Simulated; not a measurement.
Species: C₂H₈AlO, charge 1, multiplicity 1. It need not be the lowest isomer of its formula. 
Coordinates optimised at B3LYP-D3(BJ)/def2-TZVP:
```xyz
12

Al     0.1606    -0.1339     0.1269
C      1.8146    -0.0362    -0.8418
H      2.5923    -0.6130    -0.3378
H      2.1717     0.9939    -0.9271
H      1.7129    -0.4355    -1.8548
C     -0.7973    -0.8120     1.6455
H     -1.6451    -1.4330     1.3432
H     -1.1863    -0.0035     2.2708
H     -0.1462    -1.4264     2.2702
O     -1.0957     0.9135    -0.8657
H     -0.9008     1.3861    -1.6903
H     -2.0241     1.0524    -0.6205
```
Charge +1, spin multiplicity 1.

Basis-set convergence of Hartree-Fock and CCSD(T) correlation energies (hartree) with the program. Cores are frozen in the correlated levels unless marked. No spin-orbit coupling. Non-relativistic.

| basis | functions | E(HF) | E(corr, CCSD(T)) |
|---|---|---|---|
| cc-pV(D+d)Z | 105 | -397.01084 | -0.60809 |
| cc-pV(T+d)Z | 241 | (withheld) | (withheld) |

Q: Fill in the missing entries.

A: 
- cc-pV(T+d)Z, E(HF): -397.07238
- cc-pV(T+d)Z, E(corr, CCSD(T)): -0.74322
